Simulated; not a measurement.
Species: Np88+. Configuration: [He] 2s2 2p1. Calculated with a radial shooting solver on a logarithmic mesh with Libxc functionals: scalar-relativistic Kohn-Sham, PBE, spin-polarised, spherical densities, finite nucleus; open shells are filled with parallel spins first (spin-orbit coupling, left out, can overturn this in heavy ions); Fermi nuclear charge, rms radius 5.7436 fm.

Unscreened Slater integrals over Kohn-Sham orbitals (eV). They are taken over the spin-up orbitals.

integral,value
"F0(2p,2p)",491.18
"F2(2p,2p)",231.62
"F0(2p,2s)",465.99
"G1(2p,2s)",269.89
"F0(2p,1s)",671.00
"G1(2p,1s)",130.10
"F0(2s,2s)",451.36
"F0(2s,1s)",646.40
"G0(2s,1s)",71.614
"F0(1s,1s)",1952.0

Derived for the open shells (J is the average intra-shell exchange parameter used in DFT+U). 2p: J = F2/5 = 46.32 eV.

Time and hardware: the run behind this took 0.06 s of wall time on one thread (processor not recorded).
